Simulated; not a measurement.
Results of a calculation; reference values are marked as such.
All-electron atom: Ca4+ in [Ne] 3s2 3p4 (the NIST ground configuration). Level of theory: scalar-relativistic Kohn-Sham, SCAN, spin-polarised, spherical densities, finite nucleus; open shells are filled with parallel spins first; meta-GGA in the generalised Kohn-Sham scheme; Fermi nuclear charge, rms radius 3.4776 fm (a radial shooting solver on a logarithmic mesh with Libxc functionals).

Unscreened Slater integrals over Kohn-Sham orbitals (cm^-1). They are taken over the spin-up orbitals.

\begin{tabular}{lr}
integral & value \\ \hline
F0(3p,3p) & 171140 \\
F2(3p,3p) & 87432 \\
F0(3p,3s) & 175500 \\
G1(3p,3s) & 117830 \\
F0(3p,2p) & 230420 \\
F2(3p,2p) & 45334 \\
G0(3p,2p) & 18197 \\
G2(3p,2p) & 18699 \\
F0(3s,3s) & 180320 \\
F0(3s,2p) & 238150 \\
G1(3s,2p) & 19641 \\
F0(2p,2p) & 615530 \\
F2(2p,2p) & 287890 \\
\end{tabular}

Derived for the open shells (J is the average intra-shell exchange parameter used in DFT+U). 3p: J = F2/5 = 17490 cm^-1; in LS coupling 1D lies 6 F2/25 = 20980 cm^-1 above 3P.

The run behind this took 0.15 s of wall time on one thread (processor not recorded).
